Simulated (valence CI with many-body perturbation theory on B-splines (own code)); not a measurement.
# Rn XXXVIII: E2, M1 decay

Calculated by relativistic CI+MBPT: three valence electrons over a frozen Dirac-Fock core [Kr] 4d10, a basis of 7 s, 7 p, 7 d, 7 f, 4 g, 2 h functions for each j, with the one-electron correlation potential Σ1, the two-electron term Σ2, the three-electron term Σ3, Breit, model QED; selected CI, second order for the rest, scaled by the run's own slope (own B-spline code, finite nucleus).

No measured spectrum was set against this ion. As an estimate, large intervals hold to a few tenths of a per cent, small ones and those within an open d or f shell to about a per cent. Excitations out of the core, of the other parity, are not computed and may begin above about 216 eV (a cautious bound); beyond it only levels of the ground parity were kept, without lifetimes.

Lines 51 to 100 of 120 in falling wavelength, among levels below 1741.3 × 10³ cm⁻¹, chosen from the decays that carry over 1 % of a level's rate. Wavelengths and rates use the calculated energies. Electric multipoles are in the length gauge, E1 and E2 with the static RPA response of the core. Weak lines are less certain than strong ones. Lines between different terms over intervals too small for the method are left out, as are lines whose strength nearly cancels. Where a level lies close to another of its J and parity, the split of strength between their lines is uncertain.

Levels are named by their leading jj configuration (3d3/2^4 stands for four electrons in 3d with j = 3/2), which in mixed levels can hold well under half, so a name can repeat and another be missing. Letters in brackets count levels of one name in rising energy.

```
λ vac (nm)                       Upper                       Lower  Type   A (s⁻¹)  Branch %
     132.3             (4f7/2^3) J=9/2   (4f5/2 4f7/2^2) J=7/2 [a]    M1  5.65e+03      37.8
     132.0   (4f5/2 4f7/2^2) J=5/2 [a]   (4f5/2^2 4f7/2) J=7/2 [b]    M1  9.22e+02      10.5
     128.5  (4f5/2 4f7/2^2) J=13/2 [b]  (4f5/2^2 4f7/2) J=11/2 [b]    M1  1.60e+03      31.9
     126.5             (4f5/2^3) J=5/2             (4f5/2^3) J=9/2    E2  1.16e+00       1.5
     125.5             (4f7/2^3) J=9/2   (4f5/2 4f7/2^2) J=9/2 [a]    M1  3.16e+03      21.1
     123.5   (4f5/2 4f7/2^2) J=3/2 [b]   (4f5/2^2 4f7/2) J=5/2 [b]    M1  1.70e+03      10.4
     123.2      (4f5/2 4f7/2^2) J=15/2      (4f5/2^2 4f7/2) J=13/2    M1  4.58e+03      60.9
     120.7   (4f5/2 4f7/2^2) J=3/2 [b]   (4f5/2^2 4f7/2) J=3/2 [b]    M1  4.25e+03      26.1
     119.9   (4f5/2 4f7/2^2) J=3/2 [a]   (4f5/2^2 4f7/2) J=3/2 [a]    M1  9.52e+03      80.3
     119.9   (4f5/2 4f7/2^2) J=9/2 [b]   (4f5/2^2 4f7/2) J=7/2 [b]    M1  6.55e+03      65.3
     119.4   (4f5/2 4f7/2^2) J=3/2 [b]       (4f5/2^2 4f7/2) J=1/2    M1  6.75e+03      41.4
     117.8   (4f5/2 4f7/2^2) J=3/2 [a]   (4f5/2^2 4f7/2) J=5/2 [a]    M1  1.52e+03      12.8
     115.7  (4f5/2 4f7/2^2) J=11/2 [a]      (4f5/2^2 4f7/2) J=13/2    M1  9.16e+02      12.4
     115.6   (4f5/2 4f7/2^2) J=9/2 [a]   (4f5/2^2 4f7/2) J=9/2 [a]    M1  7.51e+03      57.7
     115.6  (4f5/2^2 4f7/2) J=11/2 [b]  (4f5/2^2 4f7/2) J=11/2 [a]    M1  4.83e+02      27.3
     112.6   (4f5/2 4f7/2^2) J=7/2 [b]   (4f5/2^2 4f7/2) J=7/2 [b]    M1  5.50e+02      11.5
     110.3   (4f5/2 4f7/2^2) J=7/2 [a]   (4f5/2^2 4f7/2) J=9/2 [a]    M1  1.53e+02       1.3
     107.4   (4f5/2 4f7/2^2) J=5/2 [b]   (4f5/2^2 4f7/2) J=5/2 [b]    M1  7.80e+03      34.8
     107.0   (4f5/2^2 4f7/2) J=9/2 [b]  (4f5/2^2 4f7/2) J=11/2 [a]    M1  2.55e+02      10.0
     106.6   (4f5/2^2 4f7/2) J=9/2 [a]             (4f5/2^3) J=9/2    M1  6.65e+03      97.5
     106.5  (4f5/2 4f7/2^2) J=13/2 [a]  (4f5/2^2 4f7/2) J=11/2 [a]    M1  1.36e+04      90.9
     105.2   (4f5/2 4f7/2^2) J=5/2 [b]   (4f5/2^2 4f7/2) J=3/2 [b]    M1  3.90e+03      17.4
     105.2   (4f5/2 4f7/2^2) J=5/2 [a]   (4f5/2^2 4f7/2) J=7/2 [a]    M1  3.14e+03      35.7
     104.9  (4f5/2 4f7/2^2) J=11/2 [a]   (4f5/2^2 4f7/2) J=9/2 [a]    M1  4.48e+03      60.6
     103.8   (4f5/2 4f7/2^2) J=5/2 [a]   (4f5/2^2 4f7/2) J=3/2 [a]    M1  2.62e+03      29.8
     102.7            (4f7/2^3) J=15/2  (4f5/2 4f7/2^2) J=13/2 [a]    M1  1.16e+04      68.2
     102.2   (4f5/2 4f7/2^2) J=5/2 [a]   (4f5/2^2 4f7/2) J=5/2 [a]    M1  1.08e+03      12.2
     100.1   (4f5/2^2 4f7/2) J=7/2 [c]   (4f5/2 4f7/2^2) J=7/2 [a]    M1  4.95e+02       6.5
     98.94  (4f5/2 4f7/2^2) J=13/2 [b]      (4f5/2^2 4f7/2) J=15/2    M1  9.58e+02      19.2
     98.55       (4f5/2^2 4f7/2) J=1/2             (4f5/2^3) J=3/2    M1  4.89e+03      93.2
     98.09             (4f7/2^3) J=9/2   (4f5/2^2 4f7/2) J=9/2 [b]    M1  2.38e+03      15.9
     97.66   (4f5/2^2 4f7/2) J=3/2 [b]             (4f5/2^3) J=3/2    M1  2.65e+02       8.6
     97.38   (4f5/2 4f7/2^2) J=9/2 [b]   (4f5/2^2 4f7/2) J=7/2 [a]    M1  1.96e+02       2.0
     95.89   (4f5/2^2 4f7/2) J=5/2 [b]             (4f5/2^3) J=3/2    M1  2.98e+03      48.4
     93.42      (4f5/2 4f7/2^2) J=17/2      (4f5/2^2 4f7/2) J=15/2    M1  3.63e+03      80.5
     92.54   (4f5/2 4f7/2^2) J=7/2 [b]   (4f5/2^2 4f7/2) J=7/2 [a]    M1  1.06e+02       2.2
     91.84             (4f7/2^3) J=9/2  (4f5/2^2 4f7/2) J=11/2 [b]    M1  1.73e+03      11.6
     90.85       (4f5/2 4f7/2^2) J=1/2   (4f5/2^2 4f7/2) J=3/2 [a]    M1  8.82e+02      12.3
     90.20   (4f5/2 4f7/2^2) J=7/2 [b]   (4f5/2^2 4f7/2) J=5/2 [a]    M1  6.16e+01       1.3
     88.29   (4f5/2^2 4f7/2) J=7/2 [a]             (4f5/2^3) J=9/2    M1  1.36e+03      93.3
     87.06   (4f5/2 4f7/2^2) J=5/2 [b]   (4f5/2^2 4f7/2) J=7/2 [b]    M1  4.44e+03      19.8
     86.42   (4f5/2 4f7/2^2) J=9/2 [a]  (4f5/2^2 4f7/2) J=11/2 [a]    M1  1.80e+03      13.8
     85.85  (4f5/2 4f7/2^2) J=11/2 [b]      (4f5/2^2 4f7/2) J=13/2    M1  6.31e+02       9.2
     80.30  (4f5/2 4f7/2^2) J=11/2 [a]  (4f5/2^2 4f7/2) J=11/2 [a]    M1  1.68e+03      22.8
     80.17   (4f5/2 4f7/2^2) J=3/2 [b]   (4f5/2^2 4f7/2) J=5/2 [a]    M1  2.90e+03      17.8
     79.75  (4f5/2 4f7/2^2) J=11/2 [b]   (4f5/2^2 4f7/2) J=9/2 [a]    M1  5.50e+02       8.1
     79.21   (4f5/2^2 4f7/2) J=7/2 [c]   (4f5/2^2 4f7/2) J=9/2 [b]    M1  3.84e+02       5.1
     79.20  (4f5/2 4f7/2^2) J=13/2 [b]      (4f5/2^2 4f7/2) J=13/2    M1  1.61e+03      32.2
     78.40             (4f7/2^3) J=9/2   (4f5/2^2 4f7/2) J=7/2 [b]    M1  4.69e+02       3.1
     76.84   (4f5/2^2 4f7/2) J=7/2 [c]   (4f5/2^2 4f7/2) J=5/2 [b]    M1  3.70e+03      48.8
```

The calculation behind this needed 70 s on one thread of Intel Xeon at 2.3 GHz. The host was shared with other jobs.
